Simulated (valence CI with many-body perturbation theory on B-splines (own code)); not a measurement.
Questions on Th18+

Method: valence CI with perturbative core correlation (CI+MBPT): four valence electrons over a frozen Dirac-Fock core [Xe] 4f14, a basis of 7 s, 7 p, 8 d, 6 f, 4 g, 1 h functions for each j, with the one-electron correlation potential Σ1 (screened to all orders), the two-electron term Σ2, the three-electron term Σ3, Breit, model QED; selected single and double excitations, second order for the rest, scaled by the run's own slope (own B-spline code, finite nucleus).

No measured levels were compared; by estimate terms of the open shell hold to 2 to 4 % of their energy, and close levels can change places. Only levels of the ground parity were solved; by the run's estimate the other parity begins above the list, which can be wrong where configurations are misplaced.

Levels are named by their leading jj configuration (3d3/2^4 stands for four electrons in 3d with j = 3/2), which in mixed levels can hold well under half, so a name can repeat and another be missing.

Rates and lifetimes use the calculated energies. Strong lines usually hold to 10 to 20 %, long lifetimes can be off by a factor of two.

Task: What is the ground level?

Result: (5d3/2^4) J=0, composition 57 % 5d⁴ ³P + 32 % 5d⁴ ⁵D + 11 % 5d⁴ ¹S.

Task: What is the ionisation energy?

Result: 425.62 eV; NIST lists 424 ± 3 eV (theoretical).

Task: How well does LS coupling describe the low levels?

Result: Among the lowest 20 levels the leading LS term, summed over configurations, holds 47 % on average. For single configurations the figures are 47 % in LS and 92 % in jj coupling. Terms mix most in the J = 3 level at 9.999 eV, where the leading one holds 29 %.

The run behind this took 84 s (wall time) on one thread of Arm Neoverse V1. The host was shared, so the time is rough.
